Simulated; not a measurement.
CH$_{5}$ClGeS (`[CH3][GeH]([SH])[Cl]`), 9 atoms. Total charge 0; spin multiplicity 1. Correlated methods include outer-core shells of Ge, which these sets cover unevenly. Scalar relativity is left out up to krypton. Hardware: A = 2 threads of an AMD EPYC 7R13 on a shared host and a share of an NVIDIA H100 80 GB; B = 2 threads of an AMD EPYC 7R13 on a shared host. Correlated methods freeze the cores. Open-shell runs search over several starts.

Q: How many basis functions does each run have, and how long does it take? RKS ωB97M-V/def2-SVP energy [B]; RKS B3LYP-D4/def2-TZVPP energy and forces [B]; RHF-MP2/def2-QZVPP energy [A]; RKS ωB97M-V/def2-TZVPP energy and forces [B]; UKS B2PLYP (frozen core)/def2-TZVPP energy of the cation [B]; UHF-MP2/def2-QZVPP energy of the cation [A]; RHF-CCSD(T)/def2-SVP energy [B]; UKS ωB97X-V/def2-TZVPP energy of the cation [B]; UKS ωB97M-V/def2-TZVPP energy of the cation [B]; direct RPA on PBE orbitals/def2-TZVPP energy [B]; UKS B3LYP-D4/def2-TZVPP energy of the cation [B]; UKS r2SCAN-D4/def2-TZVPP energy of the cation [B]. (An estimate is asked.)

A: Computed: Other jobs shared the machine, so times are rough.

| level | job | functions | wall time | peak host memory (GiB) |
| --- | --- | --- | --- | --- |
| RHF-MP2/def2-QZVPP | energy [A] | 436 | 3.7 s | 0.95 |
| direct RPA on PBE orbitals/def2-TZVPP | energy [B] | 233 | 6 s | 0.54 |
| RKS ωB97M-V/def2-SVP | energy [B] | 107 | 6 s | 0.4 |
| RKS B3LYP-D4/def2-TZVPP | energy and forces [B] | 233 | 7.5 s | 0.78 |
| RHF-CCSD(T)/def2-SVP | energy [B] | 107 | 8.1 s | 0.48 |
| UHF-MP2/def2-QZVPP | energy of the cation [A] | 436 | 9 s | 1 |
| RKS ωB97M-V/def2-TZVPP | energy and forces [B] | 233 | 16 s | 0.96 |
| UKS B2PLYP (frozen core)/def2-TZVPP | energy of the cation [B] | 233 | 19 s | 0.89 |
| UKS B3LYP-D4/def2-TZVPP | energy of the cation [B] | 233 | 22 s | 1.1 |
| UKS r2SCAN-D4/def2-TZVPP | energy of the cation [B] | 233 | 24 s | 0.56 |
| UKS ωB97X-V/def2-TZVPP | energy of the cation [B] | 233 | 32 s | 1.2 |
| UKS ωB97M-V/def2-TZVPP | energy of the cation [B] | 233 | 37 s | 1.3 |

B3LYP here is the variant with VWN-RPA as its local correlation; programs differ in this.
